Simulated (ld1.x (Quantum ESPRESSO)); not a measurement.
## B (Z = 5): PAW pseudisation with LDA (PZ), non-relativistic reference atom.

| Quantity | Value |
| --- | --- |
| Element | boron |
| Generator | ld1.x (Quantum ESPRESSO) 7.5 |
| Type | PAW |
| Functional | LDA (PZ) |
| Relativity | non-relativistic |
| Frozen core | [He] |
| Valence charge | 3 |
| Reference configuration | 2s2 2p0 (charge +1) |
| Partial waves | 2s (bound): rcut 0.35, rcutus 0.45 bohr; 2s channel at 1.2 Ry: rcut 0.35, rcutus 0.45 bohr; 2p (bound, empty): rcut 2.05, rcutus 2.75 bohr; 2p channel at 2.05 Ry: rcut 2.05, rcutus 2.75 bohr |
| Local potential | all-electron potential smoothed inside 2.40 bohr (lloc = -1) |
| Core correction | Bessel-smoothed model core, default radius (core density twice the valence density) |
| Augmentation charge | PSQ, inside the norm-conserving radii |

All-electron outer shells of the reference configuration (LDA (PZ), non-relativistic, ld1.x):

```
shell  level (eV)  outermost node (bohr)  outermost maximum (bohr)
   2s      -19.41                   0.46                      1.44
   2p      -13.46                      –                      1.39
```

Q: Does the generator finish with these settings?

A: No. ld1.x (Quantum ESPRESSO) 7.5 stopped with "run_pseudo: Errors in PS-KS equation": the pseudo-atom solver did not find the valence states with the expected number of nodes, which is the usual sign of a ghost state. The 2s radius of 0.45 bohr lies inside the outermost node of the all-electron wave at 0.46 bohr. Before that it printed "Warning: n=1, l=0 expected 0 nodes, found 1".

The calculation behind this lasted 0.2 s of wall time on one thread (processor not recorded).
